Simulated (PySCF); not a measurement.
Lowest empty level (eV) of eight silicon and germanium compounds: PBE beside r2SCAN, computed with PySCF for isolated molecules in the bases named; differences from unrounded values. The eight are the first of their class met in an unordered collection, after screening for sound electronic states; none was chosen by its value. Each molecule has one DFT geometry for both levels.

| molecule | basis | r2SCAN | PBE | difference |
|---|---|---|---|---|
| C₃H₆O₂Si, SMILES O[SiH2][C@@H]1C=CO1 | def2-TZVP | -0.58 | -0.87 | -0.30 |
| GeH₇NSi, SMILES [NH]([SiH3])[GeH3] | def2-TZVPD | -0.61 | -1.06 | -0.45 |
| C2H3ClF2Si, SMILES F/C=C\[Si@@H](Cl)F | def2-TZVP | -1.88 | -2.08 | -0.19 |
| dichloro(silyloxy)silane (Cl2H4OSi2), SMILES [SiH3]O[SiH](Cl)Cl | def2-TZVP | -0.65 | -1.06 | -0.41 |
| CH₉ClOSi₃, SMILES [SiH2]([Si@@H](C)Cl)[SiH2]O | def2-TZVP | -1.11 | -1.40 | -0.29 |
| Si(F)2(H)(NCO) (CHF2NOSi), SMILES C(=N[SiH](F)F)=O | def2-TZVP | -0.89 | -1.23 | -0.34 |
| C3H6GeO, SMILES [Ge@@H]1([CH3])[O]C=[CH]1 | def2-TZVP | -0.68 | -0.97 | -0.29 |
| C3H9NSi2, SMILES N#C[C@@H]([SiH3])C[SiH3] | def2-TZVP | -0.74 | -1.08 | -0.34 |

PBE lies below r2SCAN in 8 and above it in 0 of the eight; the mean signed difference is -0.33 and the largest -0.45 eV.
